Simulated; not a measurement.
Fm38+, 62 electrons, occupied as [Kr] 4d10 4f14 5s2. Method: Dirac Kohn-Sham, PBE, spin-unpolarised, spherical densities, point nucleus; computed with a radial shooting solver on a logarithmic mesh with Libxc functionals.

Normalised radial functions P(r) = r R(r) (large component), r in bohr:

```
   r/bohr * 4p3/2, o 4d5/2, + 5s1/2 (the largest magnitude, 2.12, reaches the edge; | marks zero, & curves that meet)
0.0008425                             &  +
0.0009576                             &  +
 0.001088                             &  +
 0.001247                             &  +
 0.001417                             &  +
 0.001611                             &   +
 0.001831                             &   +
 0.002081                             &   +
 0.002384                             o*  +
 0.002709                             o*  +
 0.003079                             o*   +
   0.0035                             o*   +
 0.004009                             o*   +
 0.004557                             o *  +
 0.005179                             o *  +
 0.005886                             o * +
  0.00669                             o  *+
 0.007665                             o  *+
 0.008711                             o  +*
 0.009901                             o +  *
  0.01125                             |&    *
  0.01289                             +o     *
  0.01465                            +|o      *
  0.01665                           + |o       *
  0.01893                         +   | o       *
  0.02151                        +    | o        *
  0.02465                       +     |  o       *
  0.02801                      +      |   o       *
  0.03184                      +      |     o    *
  0.03618                      +      |      o  *
  0.04146                        +    |       *o
  0.04712                          +  |     *   o
  0.05355                            +| *         o
  0.06086                           * | +           o
  0.06917                      *      |    +         o
  0.07925                  *          |       +       o
  0.09007              *              |         +     o
   0.1024             *               |        +    o
   0.1164             *               |      +   o
   0.1333                 *           |  + o
   0.1515                       *   +o|
   0.1722                     &       | *
   0.1957               o +           |          *
   0.2224         o     +             |                  *
   0.2548     o           +           |                        *
   0.2896   o                   +     |                          *
   0.3292    o                        | +                       *
   0.3741       o                     |          +          *
   0.4286            o                |                *+
   0.4872                 o           |           *         +
   0.5537                     o       |      *              +
   0.6293                        o    |   *             +
   0.7153                           o | *          +
   0.8195                            o|*      +
   0.9314                             &   +
    1.059                             & +
    1.203                             &+
    1.378                             &
    1.567                             &
     1.78                             &
```

4p3/2: eigenvalue -2537.9 eV, 2 radial nodes at r = 0.0571, 0.166 bohr, <r> = 0.309 bohr, 90 % of the charge inside 0.445 bohr. 4d5/2: eigenvalue -2172.4 eV, 1 radial node at r = 0.149 bohr, <r> = 0.311 bohr, 90 % of the charge inside 0.457 bohr. 5s1/2: eigenvalue -1543.7 eV, 4 radial nodes at r = 0.0131, 0.0552, 0.143, 0.320 bohr, <r> = 0.520 bohr, 90 % of the charge inside 0.725 bohr.

Run time: the calculation behind this took 0.15 s of wall time on one thread (processor not recorded).
